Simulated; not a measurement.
Reactions of `B[SiH](Cl)Br`.

Computed with an electronic-structure code on PBE0-D4/def2-TZVP structures; ΔE is electronic, products minus reactants. CCSD(T)/CBS adds triple-zeta CCSD(T) − MP2 to the extrapolated MP2 energy (def2 sets, frozen cores). Functionals use def2-TZVPP. Elements past krypton have def2 core potentials. For Br, Ge, In, Te, Y outer-core shells are correlated without core-valence functions, which leaves a few kJ/mol of doubt a bond. Scalar relativity is left out up to krypton. Each species was taken in one conformer, which may not be the lowest. Close contacts that the SMILES don't draw, and that count in the energies: Br···B 2.50 Å in `B[SiH](Cl)Br`; Br···B 2.40 Å in `B[SiH](Br)N=C`; Cl···B 2.18 Å in `B[SiH](N)Cl`; Br···B 2.66 Å in `B[SiH](F)Br`.

```
                                                                     reaction  PBE0-D4 (kcal/mol)  B2PLYP (kcal/mol)  CCSD(T)/CBS(def2) (kcal/mol)
                               `B[SiH](Cl)Br` + CH₃NH₂ → `BNC` + `Cl[SiH2]Br`               -39.9              -44.2                         -42.5
`B[SiH](Cl)Br` + `N[CH2][GeH2][SiH3]` → `B[CH2][GeH2][SiH3]` + `N[SiH](Cl)Br`               -45.2              -48.0                         -48.7
                  `B[SiH](Cl)Br` + `C=NC[TeH]` → `B[SiH](Br)N=C` + `ClC[TeH]`                18.2               17.0                          17.2
    `B[SiH](Cl)Br` + `[NH2][Al]([F])[F]` → `B[SiH](N)Cl` + `[F][Al]([F])[Br]`                -5.7               -5.0                          -4.8
    `B[SiH](Cl)Br` + `[CH3][Y]([F])[F]` → `B[SiH](F)Br` + `[CH3][Y]([F])[Cl]`                -7.9              -10.2                         -10.1
                           `B[SiH](Cl)Br` + `CBCF` → `B[SiH2]Br` + `CBC(F)Cl`                35.1               33.8                          34.1
                 `B[SiH](Cl)Br` + tert-butanol → `O[SiH](Cl)Br` + `BC(C)(C)C`               -39.3              -43.6                         -43.4
                      `B[SiH](Cl)Br` + `CCB(C)O` → `BB(C)CC` + `O[SiH](Cl)Br`                 9.5                6.6                           6.7
`B[SiH](Cl)Br` + `[SiH3][O][InH][Br]` → `B[SiH](Cl)O[SiH3]` + `[Br][InH][Br]`               -24.0              -26.8                         -25.2
                         `B[SiH](Cl)Br` + `OB1CO1` → `BOB1CO1` + `Cl[SiH2]Br`               -28.6              -34.4                         -33.1
```

Largest T1 diagnostic: 0.015, for `BOB1CO1`.

Wall times of runs on species here (4 to 16 atoms): PBE0-D4/def2-TZVPP single point (29 runs), 0.85 to 6 s each on 2 to 4 threads; PBE0-D4/def2-TZVP relaxation (29 runs), 4.4 s to 3.1 min each on 2 to 4 threads; CCSD(T)/def2-TZVPP single point (29 runs), 4.2 s to 18 min each on 2 to 4 threads, plus one NVIDIA H100 GPU for one of the runs; PBE0-D4/def2-TZVP vibrational analysis (23 runs), 25 s to 4.4 min each on 2 to 4 threads. They ran on various AMD EPYC, Arm Neoverse and Intel Xeon processors (where recorded). Some hosts and some GPUs were shared with other jobs. The program was a development build.
